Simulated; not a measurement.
Consider the ligand exchange at a Ga–C bond: `O=[CH][GaH][SiH3]` + `[SiH3]P` → `[SiH3][PH][GaH][SiH3]` + `C=O`.

Program: an electronic-structure code. Geometries: PBE0-D4/def2-TZVP. ΔE: electronic, gas phase. CBS: MP2 limit from def2 TZ/QZ plus the TZ coupled-cluster correction, frozen cores. This one scheme is used for every species. Functionals use def2-TZVPP. For Ga outer-core shells are correlated without core-valence functions, which leaves a few kJ/mol of doubt a bond. Scalar relativity is left out up to krypton. One conformer a species, not always the lowest.

`O=[CH][GaH][SiH3]`:

```xyz
9

O     1.350    0.085    2.312
C     0.351   -0.535    2.025
Ga    0.289   -0.898    0.043
Si   -0.505    0.825   -1.443
H    -0.365   -0.815    2.832
H     0.986   -2.218   -0.448
H     0.419    1.044   -2.589
H    -0.704    2.118   -0.736
H    -1.822    0.395   -1.996
```

`[SiH3]P`:

```xyz
7

Si   -0.097    0.341   -0.738
P    -0.037   -1.189    0.917
H    -1.481    0.376   -1.280
H     0.830   -0.105   -1.810
H     0.287    1.711   -0.307
H    -0.740   -0.363    1.834
H     1.238   -0.771    1.384
```

`[SiH3][PH][GaH][SiH3]`:

```xyz
12

Si    1.778   -1.798   -0.614
P     0.845   -0.973    1.254
Ga   -1.040   -0.190    0.178
Si   -1.703    2.118    0.392
H     1.586   -0.962   -1.833
H     1.156   -3.123   -0.860
H     3.240   -1.961   -0.402
H     1.539    0.266    1.257
H    -1.857   -1.256   -0.640
H    -1.560    2.798   -0.927
H    -3.126    2.239    0.815
H    -0.857    2.843    1.378
```

`C=O`:

Cartesian coordinates in Å:
```
C -0.001 -0.005 0.001
O 0.152 1.129 -0.346
H 0.175 -0.328 1.047
H -0.327 -0.797 -0.702
```

```csv
species,r2SCAN-D4 energy (Eh)
`O=[CH][GaH][SiH3]`,-2330.59399
`[SiH3]P`,-633.80574
`[SiH3][PH][GaH][SiH3]`,-2849.94558
`C=O`,-114.48650
```

Problem. Work out ΔE.

Solution. ΔE = (-2849.94558) + (-114.48650) − (-2330.59399) − (-633.80574) = -0.03235 Eh = -84.9 kJ/mol. CCSD(T)/CBS gives -90.6 kJ/mol.

Problem. What do rigid-rotor, harmonic-oscillator terms from PBE0-D4/def2-TZVP frequencies (298.15 K, 1 bar) make of the CCSD(T)/CBS value? (Estimate.)

Solution. The program gave: ΔZPE = +6.4 kJ/mol, ΔH = -83.1 kJ/mol, ΔS = -8 J/(mol·K), ΔG = -80.7 kJ/mol. Modes under 50 cm⁻¹ make the entropy rough.

Largest T1 diagnostic among the species: 0.017.

From r2SCAN to r2SCAN0 (25 % exact exchange), in def2-TZVPP and without D4, ΔE moves by −6.1 kJ/mol. Leaving LDA and LC-ωPBE aside and taking each functional with its dispersion term where it has one, the values, not all of them listed here, spread over 16.2 kJ/mol, from PBE-QIDH to BLYP-D4. In def2-TZVPP, CCSD(T) changes the Hartree–Fock value by −4.4 kJ/mol (the triples alone add −1.1 kJ/mol) and MP2 changes it by −12.3 kJ/mol.

Wall-clock times of runs on species here (4 to 12 atoms): BLYP-D4/def2-TZVPP single point (4 runs), 0.35 to 2.8 s each; PBE0-D4/def2-TZVPP single point (4 runs), 0.35 to 5.5 s each; LC-wPBE/def2-TZVPP single point (3 runs), 2.6 to 4.2 s each; CCSD(T)/def2-TZVPP single point (4 runs), 1 s to 4.6 min each; PBE0-D4/def2-TZVP relaxation (4 runs), 4.1 s to 2.5 min each; PBE0-D4/def2-TZVP vibrational analysis (4 runs), 4 s to 3.8 min each. They ran on 2 to 4 threads of Arm Neoverse V1 or Arm Neoverse V2 (where recorded). Some hosts were shared with other jobs. The program was a development build.
